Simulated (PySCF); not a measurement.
C3H10BeOSi, singlet, at a GFN2-xTB geometry (such geometries of metal compounds can be far from the true shape), with bond 16-13 at 1.8 times its length.

PySCF was given this input:
```python
from pyscf import gto, scf, mcscf
import numpy

mol = gto.M(
    atom='''
Be    0.05280548    0.14663314    0.24738075
C    -0.74280178   -0.30856129    1.73491536
C    -0.40636433   -1.74412887    2.17483384
C    -2.27419218   -0.18188582    1.65522002
H    -0.45000306    0.32373386    2.58337478
H    -0.91652990   -1.98726536    3.10925026
H    -0.72094313   -2.46772090    1.42607716
H     0.66285000   -1.86502379    2.33241868
H    -2.57154529    0.84058940    1.43433684
H    -2.73168640   -0.47077164    2.60378648
H    -2.68138880   -0.82666408    0.87956229
O     0.67857704    0.49198690   -0.95746147
Si    1.39728131    0.88438057   -2.35346809
H     0.47748751    0.49187429   -3.42173896
H     2.65285246    0.13446517   -2.40167112
H     1.79327832    3.48736514   -2.28690665
''',
    basis='sto-3g',
    verbose=4,
)

mf = scf.RHF(mol)
mf.kernel()
mc = mcscf.CASSCF(mf, 5, 4)
mc.fix_spin_(ss=0.0)
mc.kernel()
occ = numpy.linalg.eigvalsh(mc.fcisolver.make_rdm1(mc.ci, mc.ncas, mc.nelecas))[::-1]
ss = mc.fcisolver.spin_square(mc.ci, mc.ncas, mc.nelecas)[0]
print('natural occupations', occ.round(4), ' <S^2>', round(ss, 4))
```

Question: What is the computed SCF-reference Mulliken (on the basis functions themselves) charges in atom order (CASSCF(4,5)/STO-3G run with PySCF)?

Answer: Be1 0.28, C2 -0.11, C3 -0.17, C4 -0.17, H5 0.04, H6 0.05, H7 0.04, H8 0.04, H9 0.05, H10 0.05, H11 0.04, O12 -0.49, Si13 0.83, H14 -0.15, H15 -0.15, H16 -0.18

Question: Predict the SCF-reference HOMO energy from CASSCF(4,5)/STO-3G.

Answer: -5.88 eV

Question: Estimate the number of basis functions that CASSCF(4,5)/STO-3G returns for this input.

Answer: 44

Question: What total energy does CASSCF(4,5)/STO-3G give?

Answer: -491.9235 Eh

Question: What is the computed natural occupations of the active orbitals (CASSCF(4,5)/STO-3G)?

Answer: 1.98, 1.57, 0.43, 0.02, 0.00

Question: Give the SCF-reference dipole moment at the level CASSCF(4,5)/STO-3G.

Answer: 1.97 D
